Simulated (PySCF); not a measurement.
Isomers of C7H10, from PBE0-D3(BJ)/def2-SVP geometry optimisation, gas phase (PySCF). One conformer each, no zero-point energy, no frequencies.

Task: Which isomer lies lower at this level?
A. 1-methyl-1,4-cyclohexadiene, `CC1=CCC=CC1`: A = 4855, B = 2382, C = 1646 MHz, dipole 0.24 D
B. `[CH2:1]=[CH:2]/[CH:3]=[CH:4]/[C:5](=[CH2:6])[CH3:7]` with C1–C2–C3–C4 180°, C3–C4–C5–C6 180°: A = 7578, B = 1181, C = 1028 MHz, dipole 0.31 D

Result: A. That is 1-methyl-1,4-cyclohexadiene (`CC1=CCC=CC1`), 21.6 kcal/mol below the other.

| SMILES | mapped SMILES | E (Eh) | relative (kcal/mol) | relative (kJ/mol) | dipole (D) |
| --- | --- | --- | --- | --- | --- |
| CC1=CCC=CC1 | [CH3:1][C:2]1=[CH:3][CH2:4][CH:5]=[CH:6][CH2:7]1 | -272.22558 | 0.0 | 0.0 | 0.24 |
| C=C/C=C/C(=C)C | [CH2:1]=[CH:2]/[CH:3]=[CH:4]/[C:5](=[CH2:6])[CH3:7] | -272.19120 | 21.6 | 90.2 | 0.31 |

Of two timed runs behind this (PBE0-D3(BJ)/def2-SVP geometry optimisation; inputs of 17 atoms), the shorter took 33 s of wall time and the longer 40 s, on one thread (processor not recorded).
